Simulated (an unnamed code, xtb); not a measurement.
One start, two levels: GaI2 (intended: SMILES [I][Ga][I]), all coordinates scaled by 1.25.

```xyz
3

Ga    -0.3873     0.9945    -0.2959
I     -2.3653    -1.6149    -0.2804
I      2.7526     0.6204     0.5763
```
Charge 0, spin multiplicity 2.

With GFN2-xTB as run in xtb 6.7.1 the first stationary point (minimum) lies 27.2 kcal/mol below the start; the intended bonds are there; point group C2v.

### Question
What does B3LYP (VWN5)/def2-TZVP with def2 ECPs, unrestricted in the unnamed code give from the same start?

### Answer
The same connectivity: the first stationary point (minimum) lies 30.5 kcal/mol below the start; the intended bonds are there; point group C2v.
Bonds (Å): Ga1–I2 2.573, Ga1–I3 2.573; angles (°): I2–Ga1–I3 123.5. Spin–orbit coupling is left out, which matters for heavy atoms.
GFN2-xTB: This xTB method has no spin polarisation; the multiplicity only sets the occupations.
B3LYP (VWN5): <S²> = 0.75. Bonds are judged by distance (1.2 times the sum of covalent radii, 1.32 for bridging hydrogen, 1.5 where pieces are held stiffly; atoms across a flat four-ring of two O, N, S or halogen bridges, and doubly bridged s-block atoms, are not joined).
